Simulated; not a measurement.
A further run on ZrMeF3 (CH3F3Zr).

```yaml
crystal:
  periodic: [false, false, false]
  atoms:
    - {symbol: Zr, position_ang: [-0.001400, 0.002179, -1.051738]}
    - {symbol: C, position_ang: [0.001580, -0.002406, 1.147987]}
    - {symbol: H, position_ang: [-1.027126, 0.047877, 1.547457]}
    - {symbol: H, position_ang: [0.560863, 0.862529, 1.547273]}
    - {symbol: H, position_ang: [0.472379, -0.920042, 1.543746]}
    - {symbol: F, position_ang: [1.823752, -0.021261, -1.580659]}
    - {symbol: F, position_ang: [-0.893747, 1.596749, -1.573771]}
    - {symbol: F, position_ang: [-0.936311, -1.565635, -1.580307]}
basis:
  gaussian: {orbitals: def2-SVPD}
hamiltonian: {xc: {name: PBE0}}
output: {forces: true}
```

```sh
$ dft run in.yaml --threads 4 --pin off --events-out ev --progress --plain --max-ram 3916MiB
```

Output, abridged:

```
Functional definition: PBE0
1272 factors; their error is unknown
mean field evaluation 1: about -10496.7964 eV, gradient 7.7e1 eV
mean field evaluation 2: about -10461.7406 eV, gradient 1.6e2 eV
mean field evaluation 4: about -10507.7813 eV, gradient 7.6e0 eV
mean field evaluation 8: about -10507.9004 eV, gradient 1.5e-1 eV
mean field evaluation 16: about -10507.9778 eV, gradient 1.9e-4 eV
mean field -10507.97783763 eV, -386.1610629696 hartree, gradient 2.1e-5 eV, S^2 0.000000; 0 other end points of the search recorded, 0 dependent functions left out
reference -10507.97788304 eV, -386.1610646384 hartree; 24, 24 occupied and 123, 123 virtual orbitals, 1272 factors
Total energy: -10507.97788304 eV, -386.1610646384 hartree
Atom 0 at    -0.001400     0.002179    -1.051738 Å, force     0.001073    -0.000755     0.268055 eV/Å
Atom 1 at     0.001580    -0.002406     1.147987 Å, force    -0.000272     0.000071     0.021506 eV/Å
Atom 2 at    -1.027126     0.047877     1.547457 Å, force     0.039717    -0.002812    -0.005138 eV/Å
Atom 3 at     0.560863     0.862529     1.547273 Å, force    -0.022358    -0.033057    -0.005472 eV/Å
Atom 4 at     0.472379    -0.920042     1.543746 Å, force    -0.017464     0.035842    -0.005363 eV/Å
Atom 5 at     1.823752    -0.021261    -1.580659 Å, force     0.271210    -0.003954    -0.091679 eV/Å
Atom 6 at    -0.893747     1.596749    -1.573771 Å, force    -0.132437     0.237543    -0.090474 eV/Å
Atom 7 at    -0.936311    -1.565635    -1.580307 Å, force    -0.139469    -0.232878    -0.091434 eV/Å
Dipole moment:     0.000290    -0.000506     0.243991 e Å
```

Hardware: 4 threads of Arm Neoverse V2 on a shared host. Wall time 2.2 s.

In the def2 sets Zr takes a core potential; there is no spin–orbit coupling.
